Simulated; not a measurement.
The numbers below are computed, except where a source is named.
Correlation energies from several functionals, in hartree. Species: Pa84+ [He] 2s2 2p3; Cu [Ar] 3d10 4s1; Ti4+ [Ar]; Mg+ [Ne] 3s1. Level of theory: non-relativistic Kohn-Sham, exchange-only LDA, spin-polarised, spherical densities, point nucleus (a radial shooting solver on a logarithmic mesh with Libxc functionals). Every spin shell is full or empty, so the densities are truly spherical. Functionals are evaluated on that one density, not self-consistently.

\begin{tabular}{lrrrr}
functional & Pa84+ & Cu & Ti4+ & Mg+ \\ \hline
PW92 & -0.96069 & -2.5403 & -1.5846 & -0.84045 \\
VWN5 & -0.96257 & -2.5524 & -1.5921 & -0.84473 \\
Wigner & -0.30201 & -1.5117 & -0.95726 & -0.53657 \\
Chachiyo & -0.93563 & -2.5002 & -1.5591 & -0.82468 \\
PBE & -0.23081 & -1.3379 & -0.76401 & -0.38090 \\
LYP & -0.29792 & -1.3673 & -0.81468 & -0.42775 \\
SCAN & -0.24347 & -1.3630 & -0.74900 & -0.37900 \\
B95 & -0.45278 & -1.5956 & -0.92899 & -0.44068 \\
\end{tabular}

Cost: 4 timed runs behind this took 0.1 to 0.27 s of wall time each, on one thread (processor not recorded).
